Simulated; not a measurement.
Values are calculated unless marked as measured or tabulated.
Ionisation of neutral seaborgium, [Rn] 5f14 6d4 7s2, to [Rn] 5f14 6d3 7s2 as the strength of local exchange is varied. Level of theory: scalar-relativistic Kohn-Sham, Slater X-alpha exchange (alpha = 2/3 is LDA exchange), no correlation, spin-polarised, spherical densities, finite nucleus; open shells are filled with parallel spins first (spin-orbit coupling, left out, can overturn this in heavy ions); Fermi nuclear charge, rms radius 5.97 fm (estimated from 0.836 A^(1/3) + 0.57 fm) (a radial shooting solver on a logarithmic mesh with Libxc functionals).

[
 {"alpha": "0.656", "E(Sg) (hartree)": "-40414.3515", "exchange (hartree)": "-574.2502", "IE (eV)": "7.446", "-e of the level emptied (eV)": "3.588 (6d)", "<r> of it (bohr)": "2.362"},
 {"alpha": "0.667", "E(Sg) (hartree)": "-40424.0892", "exchange (hartree)": "-584.0284", "IE (eV)": "7.575", "-e of the level emptied (eV)": "3.699 (6d)", "<r> of it (bohr)": "2.352"},
 {"alpha": "0.673", "E(Sg) (hartree)": "-40429.4017", "exchange (hartree)": "-589.3640", "IE (eV)": "7.646", "-e of the level emptied (eV)": "3.760 (6d)", "<r> of it (bohr)": "2.347"},
 {"alpha": "0.738", "E(Sg) (hartree)": "-40487.0016", "exchange (hartree)": "-647.2595", "IE (eV)": "8.433", "-e of the level emptied (eV)": "4.443 (6d)", "<r> of it (bohr)": "2.292"},
 {"alpha": "0.841", "E(Sg) (hartree)": "-40578.4529", "exchange (hartree)": "-739.3505", "IE (eV)": "9.745", "-e of the level emptied (eV)": "5.604 (6d)", "<r> of it (bohr)": "2.214"},
 {"alpha": "0.934", "E(Sg) (hartree)": "-40661.2124", "exchange (hartree)": "-822.8678", "IE (eV)": "10.999", "-e of the level emptied (eV)": "6.730 (6d)", "<r> of it (bohr)": "2.152"},
 {"alpha": "0.969", "E(Sg) (hartree)": "-40692.4044", "exchange (hartree)": "-854.3891", "IE (eV)": "11.487", "-e of the level emptied (eV)": "7.173 (6d)", "<r> of it (bohr)": "2.130"},
 {"alpha": "1.048", "E(Sg) (hartree)": "-40762.9013", "exchange (hartree)": "-925.7183", "IE (eV)": "12.621", "-e of the level emptied (eV)": "8.208 (6d)", "<r> of it (bohr)": "2.083"}
]

NIST Atomic Spectra Database: 7.8 +/- 0.5 eV (semi-empirical). The Delta-SCF value meets it near alpha = 0.69. Open shells are spherical and high-spin; term and fine-structure splittings are not resolved. Spin-orbit splitting is averaged out at the scalar-relativistic level.

Timing: 16 timed runs behind this needed 0.29 to 0.32 s of wall time each (median 0.29 s), on one thread (processor not recorded).
